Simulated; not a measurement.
A CCSD(T) single point on `C[Si](F)([SiH3])S`.

```yaml
crystal:
  periodic: [false, false, false]
  atoms:
    - {symbol: C, position_ang: [0.226345, -1.155445, 1.485987]}
    - {symbol: Si, position_ang: [0.595965, 0.124700, 0.193925]}
    - {symbol: F, position_ang: [2.079137, -0.141047, -0.368155]}
    - {symbol: Si, position_ang: [-0.854183, 0.143964, -1.643714]}
    - {symbol: S, position_ang: [0.511567, 2.014786, 1.178791]}
    - {symbol: H, position_ang: [0.332548, -2.158687, 1.066821]}
    - {symbol: H, position_ang: [0.917459, -1.061432, 2.327417]}
    - {symbol: H, position_ang: [-0.793325, -1.042916, 1.860803]}
    - {symbol: H, position_ang: [-2.256676, 0.232554, -1.156088]}
    - {symbol: H, position_ang: [-0.563843, 1.334889, -2.487648]}
    - {symbol: H, position_ang: [-0.708230, -1.083253, -2.472511]}
    - {symbol: H, position_ang: [0.590339, 2.736888, 0.048471]}
basis:
  gaussian: {orbitals: def2-TZVPP}
correlation: {method: ccsd_t}
```

```sh
$ dft run in.yaml --threads 4 --pin off --events-out ev --progress --plain --max-ram 10444MiB
```

Log, shortened:

```
Functional definition: HF
1647 factors; integrals over basis functions are off by at most 1.0e-3 eV
mean field evaluation 1: about -30390.8336 eV, gradient 3.7e1 eV
mean field evaluation 2: about -30391.1161 eV, gradient 3.7e1 eV
mean field evaluation 4: about -30394.6463 eV, gradient 4.2e0 eV
mean field evaluation 8: about -30394.7302 eV, gradient 3.1e-1 eV
mean field evaluation 16: about -30394.7307 eV, gradient 2.4e-6 eV
mean field -30394.73072011 eV, -1116.9857516756 hartree, gradient 2.4e-6 eV, S^2 0.000000; 0 other end points of the search recorded, 0 dependent functions left out
17 core orbitals not correlated: weight in the atoms' cores, before any rotation towards them, 1.000 or more for the frozen orbitals, at most 0.000 for the correlated occupied ones
reference -30394.73072011 eV, -1116.9857516756 hartree; 16, 16 occupied and 253, 253 virtual orbitals, 1647 factors
second order -23.18878684 eV of doubles, -0.00000000 eV of singles
cycle   1  -24.17628907 eV  change   -9.9e-1 eV  update   1.1e-1
cycle   2  -24.77214741 eV  change   -6.0e-1 eV  update   3.3e-2
cycle   3  -24.89770294 eV  change   -1.3e-1 eV  update   1.7e-2
cycle   4  -24.88895692 eV  change    8.7e-3 eV  update   3.9e-3
cycle   5  -24.88602987 eV  change    2.9e-3 eV  update   1.6e-3
cycle   6  -24.88619114 eV  change   -1.6e-4 eV  update   4.8e-4
cycle   7  -24.88593666 eV  change    2.5e-4 eV  update   1.6e-4
cycle   8  -24.88590043 eV  change    3.6e-5 eV  update   5.0e-5
cycle   9  -24.88592536 eV  change   -2.5e-5 eV  update   2.0e-5
perturbative correction -0.92615632 eV, -0.0340356168 hartree
Total energy: -30420.54280179 eV, -1117.9343281812 hartree
```

It took 3.6 min on 4 threads of an Arm Neoverse V2 on a shared host, with 8 GiB of host memory at the peak.

Correlation energy per correlated electron: -0.807 eV. T1 diagnostic: 0.0121.
